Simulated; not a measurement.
C$_{2}$H$_{10}$BN, triplet, at the geometry of the source list (a higher spin typed on purpose: for a closed-shell molecule this is an excited state). Base run: MP2/def2-SV(P) run with an electronic-structure code.

Here is a job for the program.
Input:
```yaml
crystal:
  periodic: [false, false, false]
  atoms:
    - {symbol: B, position_ang: [1.25460000, 0.28220000, 0.81690000]}
    - {symbol: H, position_ang: [1.84900000, -0.72330000, 1.06550000]}
    - {symbol: H, position_ang: [1.76290000, 0.91750000, -0.05490000]}
    - {symbol: H, position_ang: [1.03460000, 0.93010000, 1.79660000]}
    - {symbol: C, position_ang: [-0.10710000, -1.14110000, -0.83750000]}
    - {symbol: N, position_ang: [-0.21740000, -0.18940000, 0.25800000]}
    - {symbol: C, position_ang: [-1.03850000, 0.95350000, -0.11320000]}
    - {symbol: H, position_ang: [-1.08970000, -1.47870000, -1.18160000]}
    - {symbol: H, position_ang: [0.41760000, -0.66330000, -1.66360000]}
    - {symbol: H, position_ang: [0.47850000, -1.99910000, -0.51580000]}
    - {symbol: H, position_ang: [-0.63880000, -0.65320000, 1.05850000]}
    - {symbol: H, position_ang: [-2.04080000, 0.64840000, -0.42920000]}
    - {symbol: H, position_ang: [-0.55050000, 1.48220000, -0.93080000]}
    - {symbol: H, position_ang: [-1.11440000, 1.63410000, 0.73130000]}
basis:
  gaussian:
    orbitals: def2-SV_P_.json
magnetization: {spin_polarized: true, initial_magnetization: 2}
correlation: {method: mp2}
```
The basis file holds def2-SV(P) in the JSON format of the Basis Set Exchange.

Variants of this job, named by their change:

```tsv
change	basis functions	E (Eh)	MP2 correlation (Eh)	core-seconds (rough)	outcome
base	76	-160.72938	-0.51312	9	converged
basis = pc-2	-	-	-	-	cut at the time limit
basis = 6-31G	56	-160.63660	-0.37107	5	converged
basis = pcseg-0	56	-160.26089	-0.36976	5	converged
basis = pcseg-1	(withheld)	(withheld)	(withheld)	10	converged
basis = 6-31G**	110	-160.94437	-0.59244	20	converged
basis = 6-311G**	132	-161.03417	-0.61356	20	converged
basis = 6-311++G**	158	-161.06924	-0.60381	30	converged
basis = 6-311+G(2d,p)	(withheld)	(withheld)	(withheld)	100	converged
basis = def2-TZVP	184	-161.13094	-0.67879	50	converged
basis = def2-TZVPD	(withheld)	(withheld)	(withheld)	100	converged
basis = cc-pVTZ	260	-161.15367	-0.70798	200	converged
basis = def2-TZVPP	264	-161.16054	-0.70371	200	converged
```

Question: Complete the blanks.

Answer: 
- basis = pcseg-1, basis functions: 106
- basis = pcseg-1, E (Eh): -160.90993
- basis = pcseg-1, MP2 correlation (Eh): -0.57722
- basis = 6-311+G(2d,p), basis functions: 168
- basis = 6-311+G(2d,p), E (Eh): -161.09513
- basis = 6-311+G(2d,p), MP2 correlation (Eh): -0.62954
- basis = def2-TZVPD, basis functions: 238
- basis = def2-TZVPD, E (Eh): -161.15294
- basis = def2-TZVPD, MP2 correlation (Eh): -0.67748

Totals compare only among sets that treat the same electrons; sets with core potentials leave the core out.
